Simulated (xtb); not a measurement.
xtb input (GFN-FF):

```bash
xtb mol.xyz --gfnff --opt tight --chrg -1 --uhf 1
```
mol.xyz:
```
5

Zr    -0.00000000     0.00000000     0.00000000
H      0.93193131     1.19448915     1.21314022
H      0.95523157    -1.18293019    -1.20632430
H     -0.94669774     1.20396427    -1.19215894
H     -0.94046514    -1.21552324     1.18534302
```

Output:

```
           -------------------------------------------------
          |                Calculation Setup                |
           -------------------------------------------------

          ==================== Thresholds ====================
          CN  :   150.00000
          rep :   500.00000
          disp:  2500.00000
          HB1 :   250.00000
          HB2 :   450.00000

          Pauling EN used:
          Z : 1  EN :  2.20
          Z :40  EN :  1.33
          electric field strengths (au): 0.000

           -------------------------------------------------
          |           Force Field Initialization            |
           -------------------------------------------------

          distances ...
          ----------------------------------------
          generating topology and atomic info file ...
          pair mat ...
          computing topology distances matrix with Floyd-Warshall algo ...
          making topology EEQ charges ...
          #fragments for EEQ constrain: 1
          ----------------------------------------
          generating topology and atomic info file ...
          pair mat ...
          computing topology distances matrix with Floyd-Warshall algo ...
          making topology EEQ charges ...
          #fragments for EEQ constrain: 1
          rings ...
          # BATM   0
          # H in HB   0

  atom   neighbors  erfCN metchar sp-hybrid imet pi  qest     coordinates
    1  Zr      4    3.36   0.16         3    2    0   0.284   -0.000000    0.000000    0.000000
    2  H       1    0.92   0.02         0    0    0  -0.321    1.761095    2.257257    2.292503
    3  H       1    0.92   0.02         0    0    0  -0.321    1.805126   -2.235414   -2.279623
    4  H       1    0.92   0.02         0    0    0  -0.321   -1.788999    2.275163   -2.252854
    5  H       1    0.92   0.02         0    0    0  -0.321   -1.777222   -2.297006    2.239974

          #atoms :   5
          #bonds :   4
          #angl  :   6
          #tors  :   0
          #nmol  :   1
          #optfrag :   1
           -------------------------------------------------
          |                   G F N - F F                   |
          |          A general generic force-field          |
          |                  Version 1.0.3                  |
           -------------------------------------------------
          Number of HB bonds (bound hydrogen)     0
          Number of HB bonds (unbound hydrogen)   0
          Number of XB bonds                      0

 E+G (total)                   0 d,  0 h,  0 min,  0.000 sec
[...]
   *** GEOMETRY OPTIMIZATION CONVERGED AFTER 4 ITERATIONS ***

------------------------------------------------------------------------
 total energy gain   :        -0.0207088 Eh      -12.9949 kcal/mol
 total RMSD          :         0.3484476 a0        0.1844 Å
 total power (kW/mol):       -13.5927139 (step)********** (real)
------------------------------------------------------------------------

 ANCopt (total)                0 d,  0 h,  0 min,  0.001 sec
 optimizer setup                ...        0 min,  0.000 sec ( 10.800%)
 model hessian                  ...        0 min,  0.000 sec ( 10.786%)
 ANC generation                 ...        0 min,  0.000 sec ( 14.608%)
 coordinate transformation      ...        0 min,  0.000 sec (  2.079%)
 single point calculation       ...        0 min,  0.000 sec ( 14.134%)
 optimization log               ...        0 min,  0.000 sec ( 11.287%)
 hessian update                 ...        0 min,  0.000 sec (  1.029%)
 rational function              ...        0 min,  0.000 sec ( 17.723%)

================
 final structure:
================
5
 xtb: 6.7.1 (edcfbbe)
Zr          -0.00000000226768       -0.00000000774651       -0.00000000628700
H            0.83277983607054        1.06767659295852        1.08434813050267
H            0.85360645373288       -1.05734738987222       -1.07825735991503
H           -0.84597860290811        1.07614841772537       -1.06559429311669
H           -0.84040768462763       -1.08647762306516        1.05950352881606

 Bond Distances (Angstroems)
 ---------------------------
Zr1-H2=1.7347        Zr1-H3=1.7347        Zr1-H4=1.7347        Zr1-H5=1.7347        H2-Zr1=1.7347        H3-Zr1=1.7347
H4-Zr1=1.7347        H5-Zr1=1.7347
 Zr H  Rav=1.7347 sigma=0.0000  Rmin=1.7347  Rmax=1.7347     4

 selected bond angles (degree)
 --------------------
H3-Zr1-H2=121.83               H4-Zr1-H2=103.67               H4-Zr1-H3=103.67               H5-Zr1-H2=103.67
H5-Zr1-H3=103.67               H5-Zr1-H4=121.83

 selected dihedral angles (degree)
 ---------------------------------

           -------------------------------------------------
          |                Final Singlepoint                |
           -------------------------------------------------
         :::::::::::::::::::::::::::::::::::::::::::::::::::::
         ::                     SUMMARY                     ::
         :::::::::::::::::::::::::::::::::::::::::::::::::::::
         :: total energy              -1.334698001706 Eh    ::
         :: gradient norm              0.004230327174 Eh/a0 ::
         ::.................................................::
         :: bond energy               -0.274385395600 Eh    ::
         :: angle energy               0.001141072337 Eh    ::
         :: torsion energy             0.000000000000 Eh    ::
         :: repulsion energy           0.002777048091 Eh    ::
         :: electrostat energy        -1.062082389564 Eh    ::
         :: dispersion energy         -0.002148336970 Eh    ::
         :: HB energy                  0.000000000000 Eh    ::
         :: XB energy                  0.000000000000 Eh    ::
         :: bonded atm energy          0.000000000000 Eh    ::
         :: external energy            0.000000000000 Eh    ::
         :: add. restraining           0.000000000000 Eh    ::
         :: total charge              -1.000000000000 e     ::
         :::::::::::::::::::::::::::::::::::::::::::::::::::::

           -------------------------------------------------
          |                Property Printout                |
           -------------------------------------------------

molecular dipole:
                 x           y           z       tot (Debye)
 q only:       -0.000      -0.000      -0.000       0.000
           -------------------------------------------------
          |                Geometry Summary                 |
           -------------------------------------------------

      molecular mass/u    :       95.2554046
   center of mass at/Å    :       -0.0000000      -0.0000000      -0.0000000
  moments of inertia/u·Å² :        0.7499639E+01   0.7499639E+01   0.9266024E+01
rotational constants/cm⁻¹ :        0.2247792E+01   0.2247792E+01   0.1819295E+01

 * 4 selected distances

     #   Z          #   Z                                           value/Å
     1  40 Zr       2   1 H                                       1.7347239 (max)
     1  40 Zr       3   1 H                                       1.7347239 (min)
     1  40 Zr       4   1 H                                       1.7347239
     1  40 Zr       5   1 H                                       1.7347239

 * 1 distinct bonds (by element types)

   Z      Z             #   av. dist./Å        max./Å        min./Å
   1 H   40 Zr          4     1.7347239     1.7347239     1.7347239

optimized geometry written to: xtbopt.xyz

           -------------------------------------------------
          | TOTAL ENERGY               -1.334698001706 Eh   |
          | GRADIENT NORM               0.004230327174 Eh/α |
           -------------------------------------------------
########################################################################
[WARNING] Runtime exception occurred
-1- gfnff_setup: Could not read topology file.
########################################################################

------------------------------------------------------------------------
------------------------------------------------------------------------
Note: The following floating-point exceptions are signalling: IEEE_UNDERFLOW_FLAG IEEE_DENORMAL
normal termination of xtb
 total:
 SCF:
 ANC optimizer:
```

Although the optimiser reports convergence, only the Zr–H distances relaxed. The angles are still those of the D2d starting geometry (B3LYP-D3(BJ)/def2-TZVP), and the final gradient norm of 0.0042 Eh/a0 is above the threshold of a tight optimisation. The structure is therefore not a GFN-FF minimum, and its flattening from a tetrahedron is not a prediction of the force field, which has no orbitals or spin.
